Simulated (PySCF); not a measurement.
Cards and structures have been mixed up. Pair them.

Structures:
1. `C=C1C=C1Cl`
2. `CS[Si@@H]1CC[SiH2]N1`
3. `CC#[C][GeH2][CH2][GeH3]`
4. `[C@@H]12[C@H](C#N)[C@@H]1C2`
5. `CB[AsH2]`

Card P (geometry PBE0-D3(BJ)/def2-SVP):
- Rotational constants A, B, C: 30.224, 3.273, 3.076 GHz
- Static isotropic polarisability (CAM-B3LYP/def2-SVPD): 62.1 au
- Strongest line among the 10 lowest singlet transitions (TDDFT CAM-B3LYP/def2-SVPD): S6 at 7.46 eV (166 nm, f = 0.243)
- Lowest singlet excitation (TDDFT CAM-B3LYP/def2-SVPD): 4.66 eV (266 nm, f = 0.048)
- Vertical ionisation energy (ΔSCF CAM-B3LYP/def2-SVPD): 9.39 eV
- 13C chemical shifts (computed TMS as zero) by class (GIAO B3LYP/pcSseg-2): 19.5 (1 C) ppm

Card Q (geometry PBE0-D3(BJ)/def2-SVP):
- Rotational constants A, B, C: 9.651, 2.840, 2.582 GHz
- Static isotropic polarisability (CAM-B3LYP/def2-SVPD): 56.3 au
- Largest of the computed one-bond spin–spin couplings (means over like bonds) (B3LYP/pcJ-1, spin–dipole term left out for some pairs): 13C–1H +225.0 (×2), 13C–1H +185.7, 13C–1H +170.9, 13C–1H +161.7, 13C–13C +89.2, 13C–13C +25.2 (×2), 13C–13C +24.0 (×2), 15N–13C -18.5 Hz
- Lowest singlet excitation (TDDFT CAM-B3LYP/def2-SVPD): 7.35 eV (169 nm, f = 0.000)
- 13C chemical shifts (computed TMS as zero) by class (GIAO PBE0/pcSseg-1): 123.1 (1 C), 29.1 (1 C), 28.1 (1 C), 5.6 (2 C) ppm
- Strongest line among the 10 lowest singlet transitions (TDDFT CAM-B3LYP/def2-SVPD): S8 at 8.48 eV (146 nm, f = 0.053)
- Point group: Cs

Card R (geometry PBE0-D3(BJ)/def2-SVP):
* Rotational constants A, B, C: 3.483, 0.806, 0.718 GHz
* Static isotropic polarisability (CAM-B3LYP/def2-SVPD): 114.2 au
* Strongest line among the 10 lowest singlet transitions (TDDFT CAM-B3LYP/def2-SVPD): S10 at 7.51 eV (165 nm, f = 0.069)
* Isotropic shieldings of nuclei other than C and H, by class (GIAO PBE0/pcSseg-1): 239 (1 N), 330 (1 Si), 374 (1 Si), 671 (1 S) ppm
* HOMO energy (CAM-B3LYP/def2-SVPD): -8.00 eV

Card S (geometry PBE0-D3(BJ)/def2-SVP):
- Rotational constants A, B, C: 11.750, 2.430, 2.014 GHz
- Static isotropic polarisability (CAM-B3LYP/def2-SVPD): 62.0 au
- Isotropic shieldings of nuclei other than C and H, by class (GIAO PBE0/pcSseg-1): 734 (1 Cl) ppm
- Dipole moment (CAM-B3LYP/def2-SVPD): 1.63 D
- 13C chemical shifts (computed TMS as zero) by class (GIAO PBE0/pcSseg-1): 147.3 (1 C), 133.6 (1 C), 127.5 (1 C), 63.8 (1 C) ppm
- Vertical ionisation energy (ΔSCF CAM-B3LYP/def2-SVPD): 8.34 eV
- Point group: Cs

Card T (geometry PBE0-D3(BJ)/def2-SVP):
- Rotational constants A, B, C: 1.627, 0.761, 0.540 GHz
- Static isotropic polarisability (CAM-B3LYP/def2-SVPD): 110.3 au
- Strongest line among the 10 lowest singlet transitions (TDDFT CAM-B3LYP/def2-SVPD): S6 at 7.53 eV (165 nm, f = 0.188)
- Isotropic shieldings of nuclei other than C and H, by class (GIAO CAM-B3LYP/pcSseg-1): 1491 (1 Ge), 1536 (1 Ge) ppm
- Vertical ionisation energy (ΔSCF CAM-B3LYP/def2-SVPD): 9.54 eV

All species are isolated and taken at one optimised geometry, non-relativistic unless stated; the electronic structure was computed with PySCF and density fitting. NMR classes are plain means over equivalent atoms (diastereotopic ones count apart unless rotation or inversion swaps them), as if these changed places fast.

Problem. Which card belongs to which structure?

Solution. P = 5, Q = 4, R = 2, S = 1, T = 3. What ties each card to its structure:
- 1 (card S), C4H3Cl, monoisotopic mass 86.0 u, 5 heavy atoms: 4 C in 4 classes; the least shielded carbon (147.3 ppm) is a vinylic C–Cl carbon; an asymmetric top with C = 2.014 GHz; polarisability 62.0 au for 44 electrons; dipole 1.63 D.
- 2 (card R), C3H11NSSi2, monoisotopic mass 149.0 u, 7 heavy atoms: an asymmetric top with C = 0.718 GHz; polarisability 114.2 au for 80 electrons, the largest shown.
- 3 (card T), C4H10Ge2, monoisotopic mass 205.9 u, 6 heavy atoms: an asymmetric top with C = 0.540 GHz, the lowest such constant on the cards; polarisability 110.3 au for 98 electrons.
- 4 (card Q), C5H5N, monoisotopic mass 79.0 u, 6 heavy atoms: 5 C in 4 classes; the least shielded carbon (123.1 ppm) is a nitrile carbon; an asymmetric top with C = 2.582 GHz; polarisability 56.3 au for 42 electrons, the smallest shown.
- 5 (card P), CH6AsB, monoisotopic mass 104.0 u, 3 heavy atoms: 1 C in 1 class; an asymmetric top with C = 3.076 GHz, the highest such constant on the cards; polarisability 62.1 au for 50 electrons.

Wall time of the runs: PBE0/pcSseg-1 NMR shielding (3 runs, 8 to 18 atoms), 6.9 to 26 s each; B3LYP/pcSseg-2 NMR shielding (9 atoms), 14 s; PBE0-D3(BJ)/def2-SVP geometry optimisation (5 runs, 8 to 18 atoms), 7.8 s to 1.7 min each; B3LYP/pcJ-1 indirect spin-spin coupling (11 atoms), 38 s; CAM-B3LYP/pcSseg-1 NMR shielding (16 atoms), 45 s; TDDFT CAM-B3LYP/def2-SVPD (5 runs, 8 to 18 atoms), 21 s to 6.4 min each. They ran on one thread of Arm Neoverse V1 (where recorded). The times give a sense of scale, and aren't a controlled comparison. Some hosts were shared with other jobs, which can slow a run.
